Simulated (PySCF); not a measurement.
# strange bonding at carbon and silicon: computed trends

5 gas-phase species were relaxed and their properties computed with ωB97X-D3(BJ)/def2-SVP // B3LYP-D3(BJ)/def2-SVP (PySCF). The level after // gave the geometry. Delta-SCF ions had no search for a lower state. Excitations are Tamm–Dancoff values on a coarser integration grid. The basis has no diffuse functions, so Rydberg states are missing or too high.

Orbital energies are measured against the vacuum level. The ionisation energy is E(N − 1) − E(N) at the parent's geometry. Excitations are measured from the ground state at its geometry.

A: [1.1.1]propellane `C1C23CC12C3` (11 atoms, charge 0, multiplicity 1)
B: pentasila[1.1.1]propellane `[SiH2]1[Si]23[SiH2][Si]12[SiH2]3` (11 atoms, charge 0, multiplicity 1)
C: diboryne with two imidazolylidenes `[B-](#[B-]c1[nH]cc[nH+]1)c1[nH]cc[nH+]1` (20 atoms, charge 0, multiplicity 1)
D: disilyne with silyl groups `[SiH3][Si]#[Si][SiH3]` (10 atoms, charge 0, multiplicity 1); it relaxed to a strongly folded form, with both silyl groups leaning over the central Si–Si bond, so its values are not those of the usual trans-bent disilyne
E: twistane `C1CC2CC3CCC2CC13` (26 atoms, charge 0, multiplicity 1)

| species | HOMO (eV) | LUMO (eV) | HOMO–LUMO gap (eV) | vertical ionisation energy (Delta-SCF) (eV) | S1 excitation (TDA) (eV) | T1 excitation (TDA) (eV) | dipole moment (D) |
|---|---|---|---|---|---|---|---|
| A | -9.79 | 2.62 | 12.41 | 9.73 | 8.44 | 4.87 | 0.00 |
| B | -9.04 | -0.88 | 8.15 | 8.77 | 3.62 | 2.43 | 0.00 |
| C | -5.24 | 2.10 | 7.34 | 4.69 | 2.19 | – | 0.03 |
| D | -8.37 | -0.36 | 8.01 | 8.15 | 2.79 | 2.11 | 0.06 |
| E | -9.98 | 3.42 | 13.40 | 9.71 | 8.87 | 8.64 | 0.00 |

The HOMO runs from -9.98 eV (E) to -5.24 eV (C), a spread of 4.74 eV. The LUMO runs from -0.88 eV (B) to 3.42 eV (E), a spread of 4.30 eV. The HOMO–LUMO gap runs from 7.34 eV (C) to 13.40 eV (E), a spread of 6.06 eV. The vertical ionisation energy (Delta-SCF) runs from 4.69 eV (C) to 9.73 eV (A), a spread of 5.04 eV. The S1 excitation (TDA) runs from 2.19 eV (C) to 8.87 eV (E), a spread of 6.68 eV. The vertical ionisation energy (Delta-SCF) plus ε(HOMO) averages -0.27 eV, a measure of how far orbital energies of this functional are from removal energies.

PBE-D3(BJ)/def2-SVP // B3LYP-D3(BJ)/def2-SVP (PySCF) minus the first level at the same geometries, species by species (eV):

| species | HOMO–LUMO gap | vertical ionisation energy (Delta-SCF) | S1 excitation (TDA) |
|---|---|---|---|
| A | -6.68 | -0.09 | -0.99 |
| B | -5.13 | – | -0.22 |
| C | -5.26 | 0.13 | -0.05 |
| D | -5.73 | – | -0.18 |
| E | -6.55 | -0.93 | -1.96 |

The mean shift of the HOMO–LUMO gap is -5.87 eV. The mean shift of the vertical ionisation energy (Delta-SCF) is -0.30 eV. The mean shift of the S1 excitation (TDA) is -0.68 eV. Orbital gaps move far more with the share of exact exchange than differences of total energies do.

Limits: lone species in the gas phase, one start for each with no search for lower structures at the DFT level, no frequency check at the DFT level, no zero-point, thermal or spin–orbit terms unless named.

Codes: PySCF.
